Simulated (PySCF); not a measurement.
**¹⁹F chemical shifts**

Non-relativistic, in vacuum, fast rotation and ring inversion assumed for equivalent nuclei, a single conformation. Geometry: GFN2-xTB; shielding tensors at PBE0/pcSseg-1 (GIAO); PySCF.

Shieldings were converted by a linear fit to measured shifts: ¹⁹F (scatter 6.0 ppm rms, 7.0 ppm with the 5 outliers that the fit left out vs CFCl3, solution or neat liquid, with a term for F on sp3 carbon). A few per cent of atoms miss by over 2 rms, more outside the fitted compound classes.

**Question.** Give the ¹⁹F shifts of `FCO[C@@H]1CC[C@@H]1Cl`.

**Answer.** 
| compound | environment | δ (ppm) |
| --- | --- | --- |
| FCO[C@@H]1CC[C@@H]1Cl | fluorine on an sp3 carbon | -162.7 |

**Question.** Match the shifts -68.8, -98.2, -147.6, -162.0, -178.1 ppm to `CSc1cc(C(F)(F)F)nnn1`, `CC[C@](C)(F)C(=O)Cl`, `Fc1pccs1`, `CCC[C@@H](F)C(=O)Cl`, `CO[C@@H](F)[SiH2][SiH3]`.

**Answer.** -68.8: CSc1cc(C(F)(F)F)nnn1 (fluorine of a CF3 group); -98.2: Fc1pccs1 (aryl fluorine); -147.6: CO[C@@H](F)[SiH2][SiH3] (fluorine on an sp3 carbon); -162.0: CC[C@](C)(F)C(=O)Cl (fluorine on an sp3 carbon); -178.1: CCC[C@@H](F)C(=O)Cl (fluorine on an sp3 carbon).

Cost: 6 timed runs behind this (PBE0/pcSseg-1 NMR shielding; inputs of 8 to 16 atoms) needed 16 s to 2.5 min of wall time each (median 33 s), on one thread of various AMD EPYC, Arm Neoverse and Intel Xeon processors (where recorded). Some hosts were shared, so the times are rough.
